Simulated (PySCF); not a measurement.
Telling isomers of C6H7ClOSi apart by NMR

Computational details: GFN2-xTB geometry, NMR shieldings at PBE0/pcSseg-1/GIAO, in PySCF (no relativistic terms, one computed conformer, equivalent nuclei averaged, in vacuum).

Shifts are taken against calculated references (same method and geometry level): ¹H (σref 31.72) and ¹³C (σref 186.93) against TMS. Where no couplings were computed, multiplicities follow the n + 1 count of equivalent neighbours, and m marks all less simple cases (inequivalent or close neighbours, rings, F or P nearby). Shifts are as computed. Against solution values, carbons near 30 ppm lie about +3 ppm off and those near 130 ppm about +5 ppm; carbons on Cl a further +6 ppm. Of 1211 compounds with measured shifts, 218 miss one by over three times the rms of a fit or turn the order of signals round; such compounds aren't used in these exercises. Carbons bonded to Cl come out too deshielded.

(1) Tabulate the signals of `CC(=O)C1=CC=C(Cl)[SiH2]1`, `C#CC(=O)/C(Cl)=C/[SiH2]C` and their relative energies.

(2) What is the quickest way to tell CC(=O)C1=CC=C(Cl)[SiH2]1 from C#CC(=O)/C(Cl)=C/[SiH2]C?

Results:

(1) 
| SMILES | carbon types | δC | δH | E rel. (kcal/mol) |
| --- | --- | --- | --- | --- |
| CC(=O)C1=CC=C(Cl)[SiH2]1 | 3×C 2×CH 1×CH3 | 200.3, 168.4, 158.5, 149.3, 148.2, 26.8 | 7.32 (d, 1H), 6.95 (d, 1H), 4.65 (s, 2H), 2.35 (s, 3H) | 0.0 |
| C#CC(=O)/C(Cl)=C/[SiH2]C | 3×C 2×CH 1×CH3 | 174.4, 156.4, 145.1, 97.0, 84.0, -8.3 | 7.91 (t, 1H), 4.54 (m, 2H), 3.22 (s, 1H), 0.36 (t, 3H) | 42.3 |

Energies are electronic energies at PBE0/pcSseg-1 on these geometries, without zero-point or thermal terms, each for the one conformer computed, which needn't be the lowest.

(2) Both give the same number of carbon signals, with the same numbers of each carbon type, so the positions decide. The first has a methyl carbon α to a carbonyl (CH3) at 26.8 ppm, the second an alkyne carbon (C) at 84.0 ppm. Their most deshielded carbons lie at 200.3 and 174.4 ppm. In the proton spectra the most deshielded non-exchanging signals are 7.32 (d, 1H) and 7.91 (t, 1H).

Time and hardware: of two timed runs behind this (PBE0/pcSseg-1 NMR shielding; inputs of 16 atoms), the shorter took 53 s of wall time and the longer 65 s, on one thread of Arm Neoverse N1 or Intel Xeon Platinum 8259CL. The hosts were shared with other jobs, which can slow a run.
